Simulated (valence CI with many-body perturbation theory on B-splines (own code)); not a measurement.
**Missing levels of Cm XLVI**

Calculated by valence CI with perturbative core correlation (CI+MBPT): five valence electrons over a frozen Dirac-Fock core [Kr] 4d10, a basis of 7 s, 7 p, 7 d, 7 f, 4 g, 2 h functions for each j, with the one-electron correlation potential Σ1 (screened to all orders), the two-electron term Σ2, the three-electron term Σ3, Breit, model QED; selected single and double excitations, second order for the rest (own B-spline code, finite nucleus).

The last digits are not significant, and no measured levels were compared; by estimate large intervals hold to a few tenths of a per cent, small ones and those within an open d or f shell to about a per cent. Among the levels kept, up to 530 cm⁻¹ of a level comes from second order outside the variational space, and about a tenth of that is noise between levels of different J, which matters for small intervals. Only levels of the ground parity were solved; by the run's estimate the other parity begins above the list, which can be wrong where configurations are misplaced.

```tsv
Level	E (cm⁻¹)
(4f5/2^5) J=5/2	0.0
(4f5/2^4 4f7/2) J=7/2 [a]	?
(4f5/2^4 4f7/2) J=5/2 [a]	121770
(4f5/2^4 4f7/2) J=3/2 [a]	128670
(4f5/2^4 4f7/2) J=1/2	142320
(4f5/2^4 4f7/2) J=15/2	152890
(4f5/2^4 4f7/2) J=9/2 [a]	153720
(4f5/2^4 4f7/2) J=11/2 [a]	?
(4f5/2^4 4f7/2) J=13/2	?
(4f5/2^4 4f7/2) J=7/2 [b]	179150
(4f5/2^4 4f7/2) J=9/2 [b]	200960
(4f5/2^4 4f7/2) J=5/2 [b]	218570
(4f5/2^4 4f7/2) J=11/2 [b]	?
(4f5/2^4 4f7/2) J=3/2 [b]	240260
(4f5/2^3 4f7/2^2) J=9/2 [a]	254060
(4f5/2^3 4f7/2^2) J=5/2 [a]	258380
(4f5/2^3 4f7/2^2) J=15/2 [a]	266310
(4f5/2^3 4f7/2^2) J=3/2 [a]	?
(4f5/2^3 4f7/2^2) J=11/2 [a]	269010
(4f5/2^3 4f7/2^2) J=13/2 [a]	?
```

Levels are named by their leading jj configuration (3d3/2^4 stands for four electrons in 3d with j = 3/2), which in mixed levels can hold well under half, so a name can repeat and another be missing. Letters in brackets count levels of one name in rising energy.

(1) The levels stand in rising order. What does the calculation give for the missing energies?

Results:

(1) (4f5/2^4 4f7/2) J=7/2 [a] 109820; (4f5/2^4 4f7/2) J=11/2 [a] 167130; (4f5/2^4 4f7/2) J=13/2 172610; (4f5/2^4 4f7/2) J=11/2 [b] 226280; (4f5/2^3 4f7/2^2) J=3/2 [a] 268540; (4f5/2^3 4f7/2^2) J=13/2 [a] 274580.

Cost: the calculation behind this took 9.4 min (wall time) on one thread of Arm Neoverse V1. The host was shared, so the time is rough.
